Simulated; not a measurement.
Question: The mean radii <r> (bohr) of the occupied orbitals of an atom or ion are listed with their occupations. Calculated with a radial shooting solver on a logarithmic mesh with Libxc functionals: scalar-relativistic Kohn-Sham, LDA (Slater exchange, Perdew-Wang correlation), spin-polarised, spherical densities, finite nucleus; Fermi nuclear charge, rms radius of each element as measured or else 0.836 A^(1/3) + 0.57 fm.

orbital  occ.      <r>
1s up       1  0.01302
1s down     1  0.01302
2s up       1  0.05446
2s down     1  0.05445
2p up       3  0.05110
2p down     3  0.05109
3s up       1   0.1372
3s down     1   0.1373
3p up       3   0.1406
3p down     3   0.1407
3d up       5   0.1268
3d down     3   0.1269

Name the element and its charge. Open shells, if any, are filled with parallel spins first.

Answer: Z = 95, americium, charge +69: Am69+ in [Ar] 3d8. The 1s radius gives Z: for a bare nucleus <r> = (2 gamma + 1)/(2Z) with gamma = sqrt(1 - (Z/c)^2), 0.01285 bohr for Z = 95, and screening makes it slightly larger (0.01302 here). The occupations add up to 26, and the charge is Z minus that.

Run time: the run behind this took 0.13 s of wall time on one thread (processor not recorded).
